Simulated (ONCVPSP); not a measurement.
## Hardness and transferability of assorted potentials

Generated with ld1.x 7.5 (TM, RRKJ, ultrasoft, PAW), atompaw 4.2 or ONCVPSP 4.0.1. The cutoff is in Ry: for ld1.x and atompaw files where the sum of valence levels is converged to 10 mRy in a Bessel basis, for ONCV files where the hardest occupied wave has 1 mHa per electron of residual kinetic energy. The error is the largest all-electron minus pseudo excitation energy over each file’s own four to seven test configurations (ionisations up to +4, promotions, holes and added fractions of an electron), all of which were solved. The labels leave out finer settings (local radius, basis sizes, second energies), which also bear on the numbers. Spin-polarised tests are not counted. The rows are a selection from randomly drawn settings: files with unsolved tests, undetermined cutoffs or missed reference levels are left out.

A true bound ghost makes a file unfit for plane-wave use even where its test errors are small: the radial tests pick states by their node count and pass the ghost by.

```csv
element,potential,cutoff (Ry),largest error (meV),bound ghosts
Ne,"ONCV, PBE, non-relativistic, rc 0.60/1.60 (sp), local smoothed, core correction yes, reference 2s2 2p6, qcut 8.6/8.5, projectors 2/3",766,+2697,none
V,"ONCV, LDA (Perdew-Wang 92), scalar-relativistic, rc 1.30/1.35/1.40 (spd), local smoothed, core correction yes, reference 3s2 3p6 3d3.5 4s1.5, qcut 7.1/9.1/13.3, projectors 2/2/3",109,+2.1,none
Se,"ONCV, PBE, scalar-relativistic, rc 1.30/1.05/0.75 (spd), local smoothed, core correction yes, reference 3p6 3d10 4s2 4p4, qcut 4.3/12.8/17, projectors 3/2/2",285,-173,s
Sn,"ONCV, PBE, fully relativistic, rc 1.55/1.30/1.15 (spd), local smoothed, core correction yes, reference 4s2 4p6 4d10 5s2 5p0.5, qcut 8.3/13.4/10, projectors 2/2/1",107,+6.6,none
Cs,"ONCV, PBEsol, scalar-relativistic, rc 2.65/2.65/2.75 (spd), local smoothed, core correction yes, reference 5s2 5p6 6s0.75, qcut 5.4/4.7/3.7, projectors 3/2/2",17,-18,none
Os,"ONCV, PBE, scalar-relativistic, rc 2.75/2.75/1.70 (spd), local smoothed, core correction yes, reference 5d7 6s1, qcut 2/2.5/6.8, projectors 2/2/2",33,-72,none
```

**Question.** Fill in the row for W: ONCV, Wu-Cohen, fully relativistic, rc 2.60/1.85/2.30/2.80 (spdf), local smoothed, core correction no, reference 5p6 5d4 6s1.5 6p0.5, qcut 2.2/8/7.6/4.6, projectors 3/2/2/2.

**Answer.** cutoff 37 Ry, largest error -18 meV, bound ghosts: none.

**Question.** Fill in the row for Es: ONCV, PBE, scalar-relativistic, rc 1.96/1.84/1.92/1.28 (spdf), local smoothed, core correction yes, reference 5f11 6s2 6p6 7s1 7p1, qcut 4.8/4.6/4.1/12.8, projectors 2/2/2/2.

**Answer.** cutoff 128 Ry, largest error -10 meV, bound ghosts: s, p, d.

**Question.** Fill in the row for Li: ONCV, BLYP, scalar-relativistic, rc 0.90/0.80 (sp), local smoothed, core correction no, reference 1s2 2s1, qcut 11.6/8.4, projectors 2/2.

**Answer.** cutoff 107 Ry, largest error +463 meV, bound ghosts: none.

Cost: 9 timed runs behind this needed 2.7 to 12 s of wall time each (median 5.7 s), on one thread (processor not recorded).
